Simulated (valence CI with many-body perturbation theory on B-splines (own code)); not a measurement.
Results of a calculation; reference values are marked as such.
**Hyperfine factors and g values of Th⁸²⁺**

Level of theory: configuration interaction combined with many-body perturbation theory (CI+MBPT): six valence electrons over a frozen Dirac-Fock core [He], a basis of 9 s, 9 p, 8 d, 6 f, 3 g, 1 h functions for each j, with the one-electron correlation potential Σ1, the two-electron term Σ2, the three-electron term Σ3, Breit, model QED; selected CI, second order for the rest, scaled by the run's own slope (own B-spline code, finite nucleus).

No measured spectrum was set against this ion. As an estimate, large intervals hold to a few tenths of a per cent, small ones and those within an open d or f shell to about a per cent. Among the levels kept, up to 1900 cm⁻¹ of a level comes from second order outside the variational space, and about a tenth of that is noise between levels of different J, which matters for small intervals.

A/g_I is the dipole constant over the nuclear g factor μ/I (μ in nuclear magnetons, uniformly magnetised nucleus), B/Q the quadrupole constant per barn. Both hold the static response of the core; the bare values leave it out. Large factors of s and p1/2 electrons are usually good to 5 to 10 %; those of open d and f shells near neutrality can be off by tens of per cent, and small factors of p3/2, d and f electrons come from cancelling terms and can be off by a factor of two or in sign, in half-filled shells by more. B is blank for J = 1/2, where it vanishes, and for nearly pure S terms. Energies count from the lowest level. Levels with J = 0 are left out.

Levels are named by their leading jj configuration (3d3/2^4 stands for four electrons in 3d with j = 3/2), which in mixed levels can hold well under half, so a name can repeat and another be missing. Letters in brackets count levels of one name in rising energy.

| Level | E (× 10³ cm⁻¹) | g | A/g_I (MHz) | A/g_I bare | B/Q (MHz/b) | B/Q bare |
| --- | --- | --- | --- | --- | --- | --- |
| (2s^2 2p1/2^2 2p3/2^2) J=2 | 0.00 | 1.284 | 1560000 | 1590000 | 95900 | 95900 |
| (2s^2 2p1/2 2p3/2^3) J=1 | 28559 | 1.454 | -3260000 | -3210000 | -1610000 | -1620000 |
| (2s^2 2p1/2 2p3/2^3) J=2 | 28699 | 1.103 | 6410000 | 6420000 | -3320000 | -3330000 |
| (2s 2p1/2^2 2p3/2^3) J=2 | 33074 | 1.442 | 1.63e+07 | 1.62e+07 | -3210000 | -3210000 |
| (2s 2p1/2^2 2p3/2^3) J=1 | 33984 | 1.128 | -1.32e+07 | -1.30e+07 | -1450000 | -1450000 |
| (2s 2p1/2 2p3/2^4) J=1 | 62135 | 1.247 | 4.09e+07 | 4.05e+07 | -151000 | -151000 |
| (2s^2 2p1/2^2 2p3/2 3s) J=2 | 102820 | 1.459 | 5510000 | 5500000 | 3200000 | 3210000 |
| (2s^2 2p1/2^2 2p3/2 3s) J=1 | 102910 | 1.114 | -2370000 | -2300000 | 1620000 | 1620000 |
| (2s^2 2p1/2^2 2p3/2 3p1/2) J=1 | 104180 | 1.445 | 403000 | 446000 | 1590000 | 1600000 |
| (2s^2 2p1/2^2 2p3/2 3p1/2) J=2 | 104190 | 1.126 | 2740000 | 2760000 | 3170000 | 3180000 |
| (2s^2 2p1/2^2 2p3/2 3p3/2) J=3 | 112400 | 1.299 | 1020000 | 1040000 | 4190000 | 4200000 |
| (2s^2 2p1/2^2 2p3/2 3p3/2) J=1 | 112410 | 1.305 | 1010000 | 1040000 | -1670000 | -1670000 |
| (2s^2 2p1/2^2 2p3/2 3p3/2) J=2 | 112720 | 1.296 | 1020000 | 1040000 | 43100 | 43100 |
| (2s^2 2p1/2^2 2p3/2 3d3/2) J=2 | 113640 | 1.020 | 918000 | 934000 | -302 | -281 |
| (2s^2 2p1/2^2 2p3/2 3d3/2) J=3 | 113720 | 1.041 | 916000 | 932000 | 3350000 | 3360000 |
| (2s^2 2p1/2^2 2p3/2 3d3/2) J=1 | 113770 | 1.044 | 914000 | 930000 | -1350000 | -1350000 |
| (2s^2 2p1/2^2 2p3/2 3d5/2) J=4 | 115560 | 1.220 | 646000 | 658000 | 3370000 | 3380000 |
| (2s^2 2p1/2^2 2p3/2 3d5/2) J=2 | 115680 | 1.200 | 214000 | 217000 | -2230000 | -2230000 |
| (2s^2 2p1/2^2 2p3/2 3d5/2) J=3 | 115830 | 1.200 | 527000 | 536000 | -649000 | -649000 |
| (2s^2 2p1/2^2 2p3/2 3d5/2) J=1 | 115980 | 1.088 | -1020000 | -1040000 | 370000 | 371000 |
| (2s^2 2p1/2 2p3/2^2 3s) J=2 [a] | 131260 | 1.562 | 2240000 | 2250000 | 135000 | 135000 |
| (2s^2 2p1/2 2p3/2^2 3s) J=1 [a] | 131390 | 1.280 | -7230000 | -7130000 | 35500 | 35600 |
| (2s^2 2p1/2 2p3/2^2 3s) J=3 | 131450 | 1.279 | 7460000 | 7450000 | -6360 | -6380 |
| (2s^2 2p1/2 2p3/2^2 3s) J=2 [b] | 131550 | 0.997 | 3880000 | 3910000 | -35900 | -35900 |
| (2s^2 2p1/2 2p3/2^2 3s) J=1 [b] | 132100 | 1.279 | 1.92e+07 | 1.91e+07 | -17900 | -17900 |
| (2s^2 2p1/2 2p3/2^2 3p1/2) J=1 [a] | 132580 | 1.616 | -4450000 | -4380000 | 52800 | 52900 |
| (2s^2 2p1/2 2p3/2^2 3p1/2) J=2 [a] | 132640 | 1.174 | 2750000 | 2780000 | 10500 | 10500 |
| (2s^2 2p1/2 2p3/2^2 3p1/2) J=3 | 132760 | 1.058 | 5610000 | 5620000 | -25000 | -25000 |
| (2s^2 2p1/2 2p3/2^2 3p1/2) J=2 [b] | 133260 | 1.277 | 2440000 | 2470000 | 80300 | 80300 |
| (2s^2 2p1/2 2p3/2^2 3p1/2) J=1 [b] | 133360 | 0.610 | 1.37e+07 | 1.36e+07 | -4160 | -4170 |
| (2s 2p1/2^2 2p3/2^2 3s) J=3 | 135170 | 1.508 | 1.40e+07 | 1.40e+07 | 252000 | 252000 |
| (2s 2p1/2^2 2p3/2^2 3s) J=2 [a] | 135500 | 1.342 | 1.39e+07 | 1.38e+07 | 129000 | 129000 |

Task: Take the isotope of mass number 229, with I = 5/2, μ = 0.46 μN and Q = 3.11 b. What is the hyperfine structure of (2s^2 2p1/2^2 2p3/2 3s) J=2?

Result: From the table A = 1010000 MHz, B = 9950000 MHz. Shifts from the centre of gravity in MHz: F = 1/2: -105000, F = 3/2: -3070000, F = 5/2: -5520000, F = 7/2: -3720000, F = 9/2: 7540000.

Timing: the run behind this took 4.5 min on one thread of Intel Xeon at 2.3 GHz. The host was shared with other jobs, which can slow a run.
